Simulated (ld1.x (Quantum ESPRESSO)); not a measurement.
**Rb (Z = 37) PAW: all-electron and pseudo phase curves**

- Element: Rb (Z = 37)
- Generator: ld1.x (Quantum ESPRESSO) 7.5
- Type: PAW
- Functional: PBE
- Relativity: scalar-relativistic
- Frozen core: [Ar] 3d10
- Valence charge: 9
- Reference configuration: 4s2 4p6 5s1 5p0
- Partial waves: 4s (bound): rcut 2.00, rcutus 2.15 bohr; 5s (bound): rcut 2.00, rcutus 2.15 bohr; 4p (bound): rcut 3.05, rcutus 3.30 bohr; 5p (bound, empty): rcut 3.05, rcutus 3.30 bohr; 4d channel at -0.05 Ry: rcut 2.75, rcutus 3.60 bohr
- Local potential: all-electron potential smoothed inside 2.65 bohr (lloc = -1)
- Core correction: Bessel-smoothed model core inside 1.65 bohr
- Augmentation charge: PSQ, inside the norm-conserving radii

The phase is arctan(r·u′/u) with u = r·R(r), unwrapped; energies in Ry, scanned from -4 to 5 Ry. A pole is an energy at which the radial function vanishes at the test radius. The pseudo phase is shifted by a multiple of π to meet the all-electron one at the reference energy, and phase errors are pseudo minus all-electron; the curves can meet again beyond the range given. Levels narrower than the energy grid can be missing from the lists of poles.

Problem. For each channel, where are the poles, and over which energies does the pseudopotential scatter like the atom?

Solution.

| channel | radius (bohr) | reference energy (Ry) | poles, all-electron | poles, pseudo | unbroken range about the reference energy with phases within 0.05 rad | phase error 1 Ry above the reference energy (rad) |
| --- | --- | --- | --- | --- | --- | --- |
| s | 3.89 | -0.16 | -2.33, 1.03 | -2.33, 1.08 | below 1.0 | +0.007 |
| p | 3.89 | -0.06 | -1.14, 1.71 | -1.15, 0.40 | -0.6 to 0.1 | -0.873 |
| d | 3.89 | -0.05 | 0.51, 3.10 | 0.62, 1.86 | below 0.2 | +0.124 |

The ghost test of this file was not conclusive. Its overlap operator is not positive definite in a basis up to 400 Ry (lowest eigenvalue s -0.56, p -2.22), so the file is unfit for use: the generalised eigenproblem breaks down once the basis is large enough, and its test numbers describe a broken file.

Phases in the s channel:

```json
{"E (Ry)": "-4.00", "all-electron": "1.435", "pseudo": "1.435"}
{"E (Ry)": "-3.52", "all-electron": "1.424", "pseudo": "1.424"}
{"E (Ry)": "-3.04", "all-electron": "1.410", "pseudo": "1.410"}
{"E (Ry)": "-2.56", "all-electron": "1.384", "pseudo": "1.384"}
{"E (Ry)": "-2.08", "all-electron": "-1.757", "pseudo": "-1.757"}
{"E (Ry)": "-1.60", "all-electron": "-1.799", "pseudo": "-1.799"}
{"E (Ry)": "-1.12", "all-electron": "-1.862", "pseudo": "-1.862"}
{"E (Ry)": "-0.64", "all-electron": "-2.013", "pseudo": "-2.012"}
{"E (Ry)": "-0.16", "all-electron": "-2.790", "pseudo": "-2.790"}
{"E (Ry)": "0.32", "all-electron": "-4.383", "pseudo": "-4.382"}
{"E (Ry)": "0.80", "all-electron": "-4.654", "pseudo": "-4.649"}
{"E (Ry)": "1.28", "all-electron": "-4.763", "pseudo": "-4.776"}
{"E (Ry)": "1.76", "all-electron": "-4.855", "pseudo": "-4.864"}
{"E (Ry)": "2.24", "all-electron": "-5.008", "pseudo": "-5.028"}
{"E (Ry)": "2.72", "all-electron": "-5.697", "pseudo": "-5.823"}
{"E (Ry)": "3.20", "all-electron": "-7.396", "pseudo": "-7.423"}
{"E (Ry)": "3.68", "all-electron": "-7.676", "pseudo": "-7.680"}
{"E (Ry)": "4.16", "all-electron": "-7.768", "pseudo": "-7.768"}
{"E (Ry)": "4.64", "all-electron": "-7.818", "pseudo": "-7.816"}
```

Time and hardware: the run behind this took 3 s of wall time on one thread (processor not recorded).
